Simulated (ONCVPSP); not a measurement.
# How hard is this Zr (Z = 40) ONCV potential?

zirconium, optimised norm-conserving Vanderbilt (ONCV), made with ONCVPSP 4.0.1 (revPBE, scalar-relativistic). Core [Ar] 3d10, reference 4s2 4p6 4d2 5s1 5p1. Waves: 4s+5s: rc 2.00 bohr, ncon 4, nbas 9, qcut 6.7 1/bohr, 2 projectors; 4p+5p: rc 2.35 bohr, ncon 4, nbas 9, qcut 7.1 1/bohr, 2 projectors; 4d: rc 2.00 bohr, ncon 4, nbas 8, qcut 4 1/bohr, 1 projector. Local part: polynomial inside 1.95 bohr (lpopt 5, dvloc0 4 Ha). Core correction: Teter function, fcfact 1.75, rcfact 1.1.

Task: For each optimised wave give the share of its norm inside rc, the residual kinetic energy above qcut (Ha) and the cutoffs (Ha) for errors of 10, 1, 0.1 and 0.01 mHa per electron.

Result:

```
wave  norm inside rc  residual KE  10 mHa  1 mHa  0.1 mHa  0.01 mHa
  4s           0.954      2.6e-07    10.2   14.1     17.1      19.3
  5s           0.067      4.2e-07     6.6   12.8     16.4      19.2
  4p           0.958      9.7e-10     8.1   10.7     13.2      15.4
  5p           0.044      1.3e-09     5.1    7.9     10.2      12.2
  4d           0.504      1.9e-02     9.3   47.1     58.5      75.4
```

The occupied waves need 47 Ha and 59 Ha for 1 and 0.1 mHa. 1 of 4 tests not solved or not reliable.

Cost: the ONCVPSP run behind this needed 4.7 s of wall time on one thread (processor not recorded).
